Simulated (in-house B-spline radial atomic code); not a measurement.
Whole-atom quantities along the 41-electron series, configuration 1s2 2s2 2p6 3s2 3p6 3d10 4s2 4p6 4d3/2(4) 4d5/2(1). Breit and QED terms are first order and not part of the total energy; the density at the nucleus is averaged over the nuclear charge. Computed with a B-spline radial code for spherical atoms: Dirac-Hartree-Fock, jj configuration that fills j = l - 1/2 first, finite nuclei.

```csv
ion,Z,E/Z² (Eh),Σ<r²> (bohr²),n(0)/Z³ (bohr⁻³),Lamb diamagnetic shielding (ppm),repulsion over attraction,Breit energy (eV),self-energy (eV),vacuum polarisation (eV)
Ta32+,73,-2.8287,3.6218,3.106,8665.32,0.10041,434.57,362.06,-64.315
W33+,74,-2.8428,3.4756,3.2285,8832.5,0.099036,455.35,381.47,-68.741
Re34+,75,-2.8568,3.3379,3.3601,9001.61,0.097687,476.83,401.75,-73.446
Os35+,76,-2.8707,3.208,3.4896,9172.67,0.096361,499.05,422.93,-78.432
Ir36+,77,-2.8846,3.0853,3.6388,9345.87,0.095057,522.03,445.04,-83.745
Pt37+,78,-2.8984,2.9692,3.7875,9521.17,0.093775,545.77,468.12,-89.377
Au38+,79,-2.9123,2.8594,3.9482,9698.74,0.092513,570.3,492.23,-95.365
Hg39+,80,?,?,?,?,?,?,?,?
Tl40+,81,?,?,?,?,?,?,?,?
Pb41+,82,-2.9536,2.5629,4.4746,10245.8,0.088849,648.84,571.13,-115.65
Bi42+,83,-2.9674,2.4738,4.6704,10433.2,0.087664,676.74,599.79,-123.27
Po43+,84,-2.9812,2.3891,4.8684,10623.4,0.086498,705.54,629.7,-131.36
At44+,85,-2.9951,2.3084,5.1052,10816.6,0.085347,735.27,660.92,-140.01
Rn45+,86,-3.0089,2.2316,5.2764,11012.2,0.084217,765.9,693.48,-149.04
Fr46+,87,?,?,?,?,?,?,?,?
Ra47+,88,-3.0368,2.0883,5.7775,11413.7,0.081996,830.19,763.02,-169.11
Ac48+,89,-3.0509,2.0214,6.0874,11619.9,0.080905,863.89,800.14,-180.21
Th49+,90,-3.0649,1.9575,6.3197,11828.7,0.079834,898.58,838.89,-191.78
Pa50+,91,-3.0791,1.8964,6.6892,12042.4,0.078769,934.45,879.42,-204.42
U51+,92,-3.0933,1.8379,6.9205,12258.5,0.077726,971.33,921.75,-217.43
Np52+,93,-3.1078,1.7819,7.3562,12480.4,0.076684,1009.49,966.1,-231.84
Pu53+,94,-3.1222,1.7282,7.6191,12704.7,0.075666,1048.71,1012.46,-246.58
Am54+,95,-3.1368,1.6767,8.0084,12934.5,0.074652,1089.23,1060.98,-262.63
Cm55+,96,-3.1516,1.6272,8.5127,13170,0.073643,1131.1,1111.74,-280.05
```

Fill in the row of Hg39+.

E/Z² (Eh): -2.9261; Σ<r²> (bohr²): 2.7554; n(0)/Z³ (bohr⁻³): 4.1124; Lamb diamagnetic shielding (ppm): 9878.61; repulsion over attraction: 0.091273; Breit energy (eV): 595.64; self-energy (eV): 517.4; vacuum polarisation (eV): -101.72.

Fill in the row of Tl40+.

E/Z² (Eh): -2.9399; Σ<r²> (bohr²): 2.6566; n(0)/Z³ (bohr⁻³): 4.291; Lamb diamagnetic shielding (ppm): 10060.9; repulsion over attraction: 0.090051; Breit energy (eV): 621.82; self-energy (eV): 543.69; vacuum polarisation (eV): -108.48.

Fill in the row of Fr46+.

E/Z² (Eh): -3.0228; Σ<r²> (bohr²): 2.1582; n(0)/Z³ (bohr⁻³): 5.5252; Lamb diamagnetic shielding (ppm): 11211.4; repulsion over attraction: 0.083099; Breit energy (eV): 797.55; self-energy (eV): 727.49; vacuum polarisation (eV): -158.78.

With what power of Z does the column «self-energy (eV)» change over this range?

A fit of the logarithm of its size against log Z from Z = 73 to 96 has slope 4.09. One-loop self-energy scales as Z⁴F(Zα), where F varies slowly.

Time and hardware: 24 timed runs behind this needed 0.36 to 0.61 s of wall time each (median 0.56 s), on one thread (processor not recorded).
